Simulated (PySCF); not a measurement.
C3H6O3, charge +1, doublet, at a GFN2-xTB geometry (a state made from the parent by changing its charge; the spin is typed, not shown lowest).

Here is a job for PySCF.
```python
from pyscf import gto, scf, dft

mol = gto.M(
    atom='''
C     2.339903    0.029417    0.047148
O     1.112169   -0.605697    0.105344
C    -0.006715    0.139266   -0.003303
O    -0.061430    1.316245   -0.137314
O    -1.051329   -0.710995    0.063881
C    -2.331791   -0.197956   -0.042385
H     2.263123    1.104420    0.254314
H     3.016537   -0.517910    0.722504
H     2.797966   -0.103670   -0.953999
H    -2.977417   -0.809638    0.607630
H    -2.736166   -0.373018   -1.060060
H    -2.367705    0.879036    0.165565
''',
    basis='3-21g',
    charge=1,
    spin=1,
    verbose=3,
)

mf = dft.UKS(mol)
mf.xc = 'camb3lyp'
mf.kernel()
```

**Question.** What does this run give for the HOMO energy, nuclear repulsion energy, number of basis functions, total energy, Mulliken (on the basis functions themselves) charges in atom order, <S^2>?

**Answer.** 
```json
{
  "HOMO energy": "-15.33 eV",
  "nuclear_repulsion_energy": "252.4782 Eh",
  "number_of_basis_functions": "66",
  "total_energy": "-341.1653 Eh",
  "Mulliken (on the basis functions themselves) charges in atom order": "C1 -0.38, O2 -0.37, C3 0.96, O4 -0.37, O5 -0.37, C6 -0.38, H7 0.30, H8 0.33, H9 0.34, H10 0.33, H11 0.34, H12 0.30",
  "<S^2>": "0.772"
}
```

These values belong to the state on which the SCF converged, which isn't shown to be the lowest.
